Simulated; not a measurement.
`[NH2][SbH][SH]` + `CCN` → `[SH][SbH2]` + `CC(N)N`  (formal exchange of groups at the Sb–N bond)

Computed with an electronic-structure code on PBE0-D4/def2-TZVP structures; ΔE is electronic, products minus reactants. CBS: MP2 limit from def2 TZ/QZ plus the TZ coupled-cluster correction, frozen cores. Functionals use def2-TZVPP. def2 core potentials past Kr. For Sb outer-core shells are correlated without core-valence functions, which leaves a few kJ/mol of doubt a bond. One conformer a species, not always the lowest.

```json
{"level": "r2SCAN-D4", "ΔE (kJ/mol)": "38.3", "difference from CCSD(T)/CBS": "-2.9"}
{"level": "CAM-B3LYP-D4", "ΔE (kJ/mol)": "36.4", "difference from CCSD(T)/CBS": "-4.8"}
{"level": "BLYP", "ΔE (kJ/mol)": "46.1", "difference from CCSD(T)/CBS": "4.9"}
{"level": "r2SCAN", "ΔE (kJ/mol)": "38.5", "difference from CCSD(T)/CBS": "-2.7"}
{"level": "PBE0", "ΔE (kJ/mol)": "34.8", "difference from CCSD(T)/CBS": "-6.4"}
{"level": "LC-ωPBE", "ΔE (kJ/mol)": "35.7", "difference from CCSD(T)/CBS": "-5.5"}
{"level": "RPA@PBE/def2-TZVPP", "ΔE (kJ/mol)": "33.0", "difference from CCSD(T)/CBS": "-8.2"}
{"level": "SCS-MP2/def2-TZVPP", "ΔE (kJ/mol)": "40.5", "difference from CCSD(T)/CBS": "-0.7"}
{"level": "CCSD/def2-TZVPP", "ΔE (kJ/mol)": "33.5", "difference from CCSD(T)/CBS": "-7.7"}
{"level": "HF/CBS(def2)", "ΔE (kJ/mol)": "35.0", "difference from CCSD(T)/CBS": "-6.2"}
{"level": "CCSD(T)/CBS", "ΔE (kJ/mol)": "41.2", "difference from CCSD(T)/CBS": "0"}
```

**Question.** What do rigid-rotor, harmonic-oscillator terms from PBE0-D4/def2-TZVP frequencies (298.15 K, 1 bar) make of the CCSD(T)/CBS value? (Best estimate.)

**Answer.** The program gave: ΔZPE = -3.4 kJ/mol, ΔH = +36.3 kJ/mol, ΔS = -12 J/(mol·K), ΔG = +40.0 kJ/mol.

Largest T1 diagnostic among the species: 0.013.

From BLYP to BHLYP (50 % exact exchange), in def2-TZVPP and without D4, ΔE moves by −9.9 kJ/mol. At CCSD(T), def2-SVP lies −32.9 kJ/mol from the extrapolated value and def2-TZVPP −6.6 kJ/mol.

CCSD(T)/CBS has its own doubt, a few kJ/mol and more with outer-core shells, so smaller differences from it don't rank the levels.

Wall-clock times of runs on species here (5 to 12 atoms): PBE0-D4/def2-TZVPP single point (4 runs), 1.2 to 3.9 s each; CAM-B3LYP-D4/def2-TZVPP single point (4 runs), 1.4 to 5.5 s each; LC-wPBE/def2-TZVPP single point (3 runs), 1.5 to 4.1 s each; r2SCAN-D4/def2-TZVPP single point (4 runs), 2 to 6.5 s each; PBE0-D4/def2-TZVP relaxation (4 runs), 7.5 to 40 s each; PBE0-D4/def2-TZVP vibrational analysis (4 runs), 34 s to 3.5 min each. They ran on 2 threads of Arm Neoverse V1 or Intel Xeon Platinum 8259CL (where recorded). Some hosts were shared, and the program was a development build.
